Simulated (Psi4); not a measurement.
C3H12AsIn, charge +1, doublet, at a GFN2-xTB geometry (such geometries of metal compounds can be far from the true shape) (a state made from the parent by changing its charge; the spin is typed, not shown lowest) (all electrons, no relativity); CAM-B3LYP/STO-3G in Psi4 1.11.

Psi4 was given this input:
```
memory 2 GB

molecule {
1 2
In   -0.01769784    0.36759363    0.89775129
C     2.18799080    1.16977293    0.70122461
H     2.76210586    0.42379118    1.23999753
H     2.22758861    2.15105131    1.16173724
H     2.39608785    1.18612194   -0.36408780
C    -0.98582131   -1.25084585    2.09430197
H    -1.95685272   -1.46855813    1.64932627
H    -1.10815503   -0.91613224    3.12349966
H    -0.34276915   -2.13023535    2.05762486
C    -0.68393802    2.39536661   -0.09689251
H    -0.51177652    3.17973777    0.63233389
H    -1.73740560    2.22377920   -0.29208272
H    -0.09121499    2.51145826   -0.99882864
As   -0.10355377   -1.05252541   -1.83875029
H     0.55474527   -2.35296501   -2.13200987
H     0.36386285   -0.46921095   -3.12825232
H    -1.38113689   -1.50334922   -2.45211569
}

set {
  basis sto-3g
  reference uks
  scf_type pk
  guess sap
}

energy('cam-b3lyp')
print_variables()
```

What the program printed (banner, timings and long lists left out):

```
   => Loading Basis Set <=

    Name: STO-3G
    Role: ORBITAL
    Keyword: BASIS

         ---------------------------------------------------------
                                   SCF
               by Justin Turney, Rob Parrish, Andy Simmonett
                          and Daniel G. A. Smith
                              UKS Reference
         ---------------------------------------------------------

  ==> Geometry <==

    Molecular point group: c1
    Full point group: C1

    Geometry (in Angstrom), charge = 1, multiplicity = 2:

       Center              X                  Y                   Z               Mass
    ------------   -----------------  -----------------  -----------------  -----------------
         IN          -0.007656993888     0.392769164121     0.904990536276   114.903878776000
         C            2.198031646112     1.194948464121     0.708463856276    12.000000000000
         H            2.772146706112     0.448966714121     1.247236776276     1.007825032230
         H            2.237629456112     2.176226844121     1.168976486276     1.007825032230
         H            2.406128696112     1.211297474121    -0.356848553724     1.007825032230
         C           -0.975780463888    -1.225670315879     2.101541216276    12.000000000000
         H           -1.946811873888    -1.443382595879     1.656565516276     1.007825032230
         H           -1.098114183888    -0.890956705879     3.130738906276     1.007825032230
         H           -0.332728303888    -2.105059815879     2.064864106276     1.007825032230
         C           -0.673897173888     2.420542144121    -0.089653263724    12.000000000000
         H           -0.501735673888     3.204913304121     0.639573136276     1.007825032230
         H           -1.727364753888     2.248954734121    -0.284843473724     1.007825032230
         H           -0.081174143888     2.536633794121    -0.991589393724     1.007825032230
         AS          -0.093512923888    -1.027349875879    -1.831511043724    74.921594570000
         H            0.564786116112    -2.327789475879    -2.124770623724     1.007825032230
         H            0.373903696112    -0.444035415879    -3.121013073724     1.007825032230
         H           -1.371096043888    -1.478173685879    -2.444876443724     1.007825032230

  Running in c1 symmetry.

  Rotational constants: A =      0.06475  B =      0.02701  C =      0.02375 [cm^-1]
[...]
      Ntotal   =  110.9999594316 ; deviation = -4.057e-05

   @Spin Contamination Metric:   1.814704046E-02
   @S^2 Expected:                7.500000000E-01
   @S^2 Observed:                7.681470405E-01
   @S   Expected:                5.000000000E-01
   @S   Observed:                5.000000000E-01

    Orbital Energies [Eh]
    ---------------------

    Alpha Occupied:

[...]
    Alpha Virtual:

[...]
      72A      0.424573

    Beta Occupied:

[...]
      55A     -0.413991

    Beta Virtual:

[...]
    Final Occupation by Irrep:
              A
    DOCC [    55 ]
    SOCC [     1 ]
    NA   [    56 ]
    NB   [    55 ]

  @UKS Final Energy: -8015.50979886433561

   => Energetics <=

    Nuclear Repulsion Energy =            801.8376422580709004
    One-Electron Energy =              -12704.0301906714703364
    Two-Electron Energy =                4089.8238548216118033
    DFT Exchange-Correlation Energy =    -203.1411052725481454
    Empirical Dispersion Energy =           0.0000000000000000
    VV10 Nonlocal Energy =                  0.0000000000000000
    Total Energy =                      -8015.5097988643346980

  UHF NO Occupations:
  HONO-2 :   54  A 1.9990890
  HONO-1 :   55  A 1.9923453
  HONO-0 :   56  A 1.0000000
  LUNO+0 :   57  A 0.0076547
  LUNO+1 :   58  A 0.0009110
  LUNO+2 :   59  A 0.0001237
  LUNO+3 :   60  A 0.0001029

Computation Completed

Properties will be evaluated at   0.000000,   0.000000,   0.000000 [a0]

Properties computed using the SCF density matrix

 Multipole Moments:

 ------------------------------------------------------------------------------------
     Multipole            Electronic (a.u.)      Nuclear  (a.u.)        Total (a.u.)
 ------------------------------------------------------------------------------------

 L = 1.  Multiply by 2.5417464519 to convert [e a0] to [Debye]
 Dipole X            :         -1.9053827            2.1251379            0.2197553
 Dipole Y            :         -5.0113256            5.3283853            0.3170597
 Dipole Z            :         -1.8859804            1.5321825           -0.3537979
 Magnitude           :                                                    0.5234426

 ------------------------------------------------------------------------------------

  Variable Map:
  ----------------------------------------------------------------------------
[...]
  Array Variable Map:
  ----------------------------------------------------------------------------
[...]
[...]
```
